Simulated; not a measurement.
`O=C([SiH3])[SeH]` → `O=C[SeH]` + `[SiH2]`  (silylene formation by 1,1-elimination)

Computed with an electronic-structure code on PBE0-D4/def2-TZVP structures; ΔE is electronic, products minus reactants. CCSD(T)/CBS adds triple-zeta CCSD(T) − MP2 to the extrapolated MP2 energy (def2 sets, frozen cores). This one scheme is used for every species. DFT in def2-TZVPP. For Se outer-core shells are correlated without core-valence functions, which leaves a few kJ/mol of doubt a bond. Scalar relativity is left out up to krypton. One conformer a species, not always the lowest.

`O=C([SiH3])[SeH]`:

```xyz
8

O     0.446   -1.742   -1.141
C     0.192   -1.004   -0.235
Si   -0.062    0.882   -0.530
Se    0.042   -1.718    1.581
H    -0.429    1.567    0.733
H     1.219    1.411   -1.058
H    -1.140    1.022   -1.537
H    -0.269   -0.417    2.186
```

`O=C[SeH]`:

```xyz
5

O     1.222    1.062    0.736
C     0.365    0.519    0.116
Se   -0.192   -1.293    0.463
H    -0.192    0.991   -0.713
H    -1.203   -1.280   -0.602
```

`[SiH2]`:

Z-matrix (Å, degrees):
```
Si
H 1 1.525
H 1 1.525 2 91.2
```

| level | ΔE (kJ/mol) |
| --- | --- |
| r2SCAN | 246.9 |
| SCS-MP2/def2-QZVPP | 232.7 |

Problem. What does CCSD(T)/CBS give? (Best estimate.)

Solution. The calculation gave: +229.3 kJ/mol. The listed levels differ from it by 17.6, 3.4 kJ/mol.

Largest T1 diagnostic among the species: 0.015.

From PBE to PBE0 (25 % exact exchange), in def2-TZVPP and without D4, ΔE moves by +4.1 kJ/mol. The D4 term adds +13.9 kJ/mol with B3LYP and +7.4 kJ/mol with PBE0; it sums over pairs of atoms, weighted by their polarisabilities, and B3LYP, whose exchange is more repulsive, gets the larger term. In def2-TZVPP, CCSD(T) changes the Hartree–Fock value by +21.3 kJ/mol (the triples alone add +7.3 kJ/mol) and MP2 changes it by +40.7 kJ/mol.

B3LYP here is the variant with VWN-RPA as its local correlation; programs differ in this.

CCSD(T)/CBS has its own doubt, a few kJ/mol and more with outer-core shells, so smaller differences from it don't rank the levels.

Wall times of runs on species here (3 to 8 atoms): CCSD(T)/def2-QZVPP single point, 2.1 s on 2 threads; PBE0-D4/def2-TZVPP single point (3 runs), 0.25 to 2.9 s each on 2 to 4 threads; MP2/def2-QZVPP single point (2 runs), 16 s each on 2 to 4 threads; PBE0-D4/def2-TZVP relaxation (3 runs), 1.3 to 23 s each on 2 to 4 threads; PBE0-D4/def2-TZVP vibrational analysis (2 runs), 0.9 to 69 s each on 2 threads; CCSD(T)/def2-TZVPP single point (3 runs), 0.35 to 86 s each on 2 to 4 threads. They ran on Arm Neoverse N1 or Arm Neoverse V1 (where recorded). Some hosts were shared with other jobs. The program was a development build.
